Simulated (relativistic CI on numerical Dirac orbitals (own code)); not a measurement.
# Crystal-field levels of Cf⁴⁺, 5f8

Calculated by Dirac-Coulomb-Breit CI, KLI orbitals optimised for each configuration, model QED (radiative potential, 1s self-energy scaled to tabulated hydrogen-like ionisation energies), valence Slater integrals scaled by 0.7, one configuration in a parametric crystal field (own radial code).

Field parameters in Wybourne normalisation. The field is a parameter set, without covalency.

S and J are read from ⟨S²⟩ = S(S + 1) and ⟨J²⟩ = J(J + 1) of each level; they are not fictitious spins.

D4h, B20 = -2420, B40 = 3800, B44 = -3240, B60 = 470, B64 = -1470 cm⁻¹, the lowest 10 levels:

| E (cm⁻¹) | Degeneracy | Irrep | S | J |
| --- | --- | --- | --- | --- |
| 0.0 | 1 | A1 | 2.59 | 5.92 |
| 19.0 | 2 | E | 2.60 | 5.96 |
| 34.0 | 1 | B1 | 2.60 | 5.99 |
| 280 | 1 | A2 | 2.59 | 5.93 |
| 431 | 2 | E | 2.57 | 5.97 |
| 462 | 1 | B2 | 2.56 | 5.98 |
| 525 | 1 | A1 | 2.55 | 5.95 |
| 674 | 2 | E | 2.58 | 5.93 |
| 1619 | 1 | B2 | 2.56 | 5.97 |
| 1623 | 1 | B1 | 2.56 | 5.98 |

D4h, B20 = -3640, B40 = 3160, B44 = 760, B60 = 1240, B64 = -2580 cm⁻¹, the lowest 10 levels:

```csv
E (cm⁻¹),Degeneracy,Irrep,S,J
0.0,1,A1,2.57,5.99
12.0,2,E,2.57,6.00
21.2,1,B2,2.58,5.99
87.7,1,B1,2.59,5.97
160,2,E,2.59,5.97
397,1,A1,2.59,5.96
399,1,A2,2.59,5.96
916,2,E,2.59,5.97
1940,1,B1,2.57,5.97
1942,1,B2,2.57,5.98
```

The next free-ion level lies 3797 cm⁻¹ above the lowest; the field splits the ground level into components whose J stays near 6 as long as their spread is small against that gap.

Levels of this model without a field, named by their leading LS term (the scale mimics covalency, so terms lie below those of the real free ion): ⁷F6 0, ⁵D4 3797, ⁷F5 6377, ⁷F2 8434, ⁷F3 8916, ⁷F0 11249, ⁷F1 11316, ⁷F6 13768 cm⁻¹.
